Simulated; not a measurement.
Consider the cleavage of the Si–Si bond: `FC[SiH2][SiH2]F` + `BNC` → `BN(C)[SiH2]F` + `FC[SiH3]`.

Program: an electronic-structure code. Geometries: PBE0-D4/def2-TZVP. ΔE: electronic, gas phase. CCSD(T)/CBS is the MP2 limit (def2-TZVPP, def2-QZVPP) plus CCSD(T) − MP2 in def2-TZVPP, frozen cores. Functionals use def2-TZVPP. B3LYP here is the variant with VWN-RPA as its local correlation; programs differ in this. One conformer a species, not always the lowest.

`FC[SiH2][SiH2]F`:

Z-matrix (Å, degrees):
```
C
Si 1 1.901
F 1 1.391 2 109.9
H 1 1.095 2 111.5 3 -119.9
H 1 1.095 2 111.0 3 119.7
Si 2 2.344 1 110.1 3 -54.8
H 2 1.489 1 109.9 3 65.7
H 2 1.490 1 107.8 3 -175.7
F 6 1.608 2 108.5 1 -56.4
H 6 1.487 2 111.5 1 -174.9
H 6 1.485 2 112.0 1 62.6
```

`BNC`:

```xyz
9

B    -0.177   -1.321   -0.456
N     0.405   -0.073   -0.326
C    -0.060    1.021    0.495
H    -1.175   -1.562    0.161
H     0.335   -2.123   -1.182
H     1.245    0.134   -0.844
H    -0.966    0.712    1.016
H     0.686    1.308    1.242
H    -0.295    1.904   -0.107
```

`BN(C)[SiH2]F`:

Cartesian coordinates in Å:
```
B 0.628 -0.858 1.245
N 0.029 -0.185 0.175
C -1.239 -0.627 -0.402
Si 0.771 1.211 -0.535
F -0.169 2.485 -0.308
H 1.659 -0.443 1.690
H 0.103 -1.838 1.692
H -1.560 -1.549 0.083
H -2.017 0.128 -0.264
H -1.138 -0.816 -1.476
H 2.075 1.461 0.105
H 0.857 1.031 -2.004
```

`FC[SiH3]`:

Cartesian coordinates in Å:
```
F 1.161 0.185 1.537
C 0.657 0.640 0.324
Si -0.631 -0.574 -0.354
H 1.494 0.757 -0.372
H 0.219 1.631 0.486
H -1.131 -0.033 -1.646
H -1.760 -0.703 0.602
H -0.009 -1.903 -0.576
```

```csv
level,ΔE (kJ/mol)
PBE0-D4,-47.0
B3LYP,-54.2
SCS-MP2/def2-QZVPP,-73.3
CCSD/CBS(def2),-65.0
```

(1) What does CCSD(T)/CBS give? (An estimate is asked.)

Largest T1 diagnostic among the species: 0.012.

Answers

(1) Computed: -64.4 kJ/mol. The listed levels differ from it by 17.4, 10.2, -8.9, -0.6 kJ/mol.

The D4 term adds −3.3 kJ/mol with B3LYP and −1.5 kJ/mol with PBE0; it sums over pairs of atoms, weighted by their polarisabilities, and B3LYP, whose exchange is more repulsive, gets the larger term. From PBE to PBE0 (25 % exact exchange), in def2-TZVPP and without D4, ΔE moves by −7.5 kJ/mol.

CCSD(T)/CBS has its own doubt, a few kJ/mol and more with outer-core shells, so smaller differences from it don't rank the levels.

Wall times of runs on species here (8 to 12 atoms): PBE0-D4/def2-TZVPP single point (4 runs), 0.85 to 5.5 s each; MP2/def2-QZVPP single point (4 runs), 4.6 to 35 s each; PBE0-D4/def2-TZVP relaxation (4 runs), 4.7 to 61 s each; PBE0-D4/def2-TZVP vibrational analysis (3 runs), 28 s to 3.8 min each; CCSD(T)/def2-TZVPP single point (4 runs), 10 s to 4.9 min each. They ran on 2 to 4 threads of various Arm Neoverse processors. The hosts were shared with other jobs. The program was a development build.
